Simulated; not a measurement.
Reactions of C$_{2}$H$_{6}$AlN (`C[C](=N)[AlH2]`).

Calculated with an electronic-structure code (gas phase, PBE0-D4/def2-TZVP geometries, no zero-point term in ΔE). CCSD(T)/CBS is the MP2 limit (def2-TZVPP, def2-QZVPP) plus CCSD(T) − MP2 in def2-TZVPP, frozen cores. This one scheme is used for every species. DFT in def2-TZVPP. For Ge outer-core shells are correlated without core-valence functions, which leaves a few kJ/mol of doubt a bond. Scalar relativity is left out up to krypton. One conformer a species, not always the lowest.

```tsv
reaction	MP2/CBS(def2) (kJ/mol)	ωB97M-V (kJ/mol)	ωB97X-V (kJ/mol)	CCSD(T)/CBS(def2) (kJ/mol)
`C[C](=N)[AlH2]` + `O=[CH][GeH2][Cl]` → `O=[CH][GeH2][AlH2]` + `CC(=N)Cl`	55	56	54	52
`C[C](=N)[AlH2]` + H₂O → `N=[C](O)[AlH2]` + CH₄	-27	-39	-41	-28
`C[C](=N)[AlH2]` + `[OH][GeH3]` → `C[C](=N)[GeH2][OH]` + `[AlH3]`	-4	0	-2	-3
`C[C](=N)[AlH2]` + `CNB(C)C` → `C[B](C)[AlH2]` + `CNC(C)=N`	156	151	141	153
`C[C](=N)[AlH2]` + `OBS` → `CC(=N)SBO` + `[AlH3]`	11	16	13	16
```

Largest T1 diagnostic: 0.015, for `O=[CH][GeH2][AlH2]`.

Wall-clock times of runs on species here (3 to 15 atoms): PBE0-D4/def2-TZVPP single point (15 runs), 0.2 to 4.4 s each; PBE0-D4/def2-TZVP vibrational analysis (12 runs), 0.8 s to 3.7 min each. They ran on 2 to 4 threads of various Arm Neoverse and Intel Xeon processors (where recorded). Some hosts were shared, and the program was a development build.
